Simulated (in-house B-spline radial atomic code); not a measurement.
RPA and G0W0 on TPSS: Ac³⁺

Configuration [Xe] 4f14 5d10 6s2 6p6, mean-field start TPSS. Computed with a B-spline radial code for spherical atoms: all electrons, scalar-relativistic (spin-free one-electron X2C), finite nucleus, each spin shell either full or empty, empty states to l = 9 with an (l + 1/2)⁻⁴ tail; G0W0 by contour deformation at full frequency.

Without the two-electron picture change, the correlation of inner shells comes somewhat too large for so heavy an element.

Spin-orbit coupling, left out, splits p levels strongly here.

Command:
```bash
python run_gw.py task.json out
```
Settings (radii: box in bohr, nucleus in fm):
```
Z                        89
electrons                86
configuration            [Xe] 4f14 5d10 6s2 6p6
hamiltonian              x2c
method                   tpss,tpss
lmax                     9
rms_radius               5.66974
spin_polarised           False
box_radius               14.14
intervals                67
```

Run time, properties included: 4.3 s on 1 thread of Arm Neoverse V1 (shared host).

Energies (hartree):

```csv
term,value
mean-field total,-25709.61174
Hartree-Fock functional on these orbitals,-25703.59143
direct second order,-8.831
second-order exchange,2.1698
SOSEX correction,2.0524
```

Task: What is the RPA correlation energy, and what remains with SOSEX?

Result: RPA gives -7.8089 hartree (-2.47 eV per electron); RPA + SOSEX gives -5.7565, and the second-order doubles -6.6612 hartree (no singles). SOSEX takes back 26 % of the RPA value.

Quasi-particle levels (eV):

| level | occupied | mean field | Σx - vxc | Σc | QP weight | G0W0 |
| --- | --- | --- | --- | --- | --- | --- |
| 6p | yes | -41.46 | -4.97 | ? | ? | ? |
| 5d | yes | -101.93 | -12.02 | 2.23 | 0.852 | -111.72 |
| 6d | no | -20.691 | 5.06 | -1.83 | 0.949 | -17.462 |

G0W0 = mean field + (Σx - vxc) + Σc, with Σc (partial-wave tail included) taken at the quasi-particle energy. Only the outer levels were computed. Levels of low weight are left out.

Task: Where does G0W0 put 6p?

Result: At -47.22 eV, with Σc = -0.79 eV and a quasi-particle weight of 0.930. The tabulated removal energy is 44.8 ± 1.4 eV (NIST, semi-empirical); the calculation leaves out spin-orbit coupling, Breit and QED terms, and what these don't explain is the method's own error.
